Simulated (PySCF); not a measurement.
**Structure elucidation problem**

The spectra below were simulated for a compound C$_{4}$H$_{5}$Br.

1H NMR (300 MHz, computed): δ 6.68 (ddd, J = 15.1, 12.4, 1.0 Hz, 1H), 6.35 (ddd, J = 18.2, 12.4, 11.6 Hz, 1H), 6.24 (dt, J = 15.1, 1.2 Hz, 1H), 5.47 (dt, J = 18.2, 1.3 Hz, 1H), 5.41 (dq, J = 11.6, 1.2 Hz, 1H).

13C{1H} NMR (computed): δ 147.3 (CH), 141.8 (CH), 133.5 (CH), 126.0 (CH2).

Level of theory: J couplings at B3LYP/pcJ-1 (pcSseg-1 on Br) (without the spin–dipole term), shieldings: GIAO PBE0/pcSseg-1, coordinates at the PBE0-D3(BJ)/def2-SVP level, in PySCF 2.14 (non-relativistic, one conformer, isolated molecule).

δ = σ(ref) − σ, references computed at the same level: 1H (σref 31.27), 13C (σref 184.41) vs TMS.

Task: Which of these isomers gave the spectra?
A. C=CC(=C)Br
B. Br[C@]12C[C@H]1C2
C. C=C1C[C@H]1Br
D. C#C[C@H](C)Br
E. C=C/C=C/Br

Result: E. 

The formula gives 2 degrees of unsaturation (no ring in the answer). 4 carbon signals for 4 carbons: no two carbons are equivalent. Carbon types of the structure: 3 × CH, 1 × CH2, which accounts for all hydrogens. δC 147.3, 141.8, 133.5: alkene CH; as expected for a trigonal carbon in a double bond. δC 126.0: terminal =CH2 carbon; the olefinic region. δH 6.68, 6.35, 6.24: hydrogen on an alkene CH; attached to an sp2 carbon and in the plane of the double bond. δH 5.47, 5.41: hydrogen on a terminal =CH2 carbon; olefinic region. The protons at 5.47 and 6.35 share a coupling of 18.2 Hz (vicinal, trans across C=C). The protons at 6.68 and 6.24 share a coupling of 15.1 Hz (vicinal, trans across C=C). The protons at 6.35 and 6.68 share a coupling of 12.4 Hz (vicinal). The protons at 5.41 and 6.35 share a coupling of 11.6 Hz (vicinal, cis across C=C).

The others: C#C[C@H](C)Br would give 3 signals for carbon-bound and other non-exchanging H, not 5; Br[C@]12C[C@H]1C2 would give 3 carbon signals, not 4; C=CC(=C)Br has carbons computed at 151.3, 142.5, 128.8, 128.8, with a different DEPT pattern; C=C1C[C@H]1Br has carbons computed at 140.9, 118.0, 27.7, 17.4, with a different DEPT pattern.

The calculation has no spin–orbit term, so carbons bonded to Br come out too deshielded (the heavy-atom effect is absent). Splittings below 1 Hz are ignored in the labels, and close J values are merged. Unscaled 3J(H,H) at this level run about 10 % above measured values. Shifts are as computed. Against solution values, carbons near 30 ppm lie about +2 ppm off and those near 130 ppm about +5 ppm; carbons on Br a further +13 ppm. Of 1211 compounds with measured shifts, 218 miss one by over three times the rms of a fit or turn the order of signals round; such compounds aren't used in these exercises.

Timing: 6 timed runs behind this (inputs of 10 atoms) took 11 to 23 s of wall time each (median 13 s), on one thread (processor not recorded).
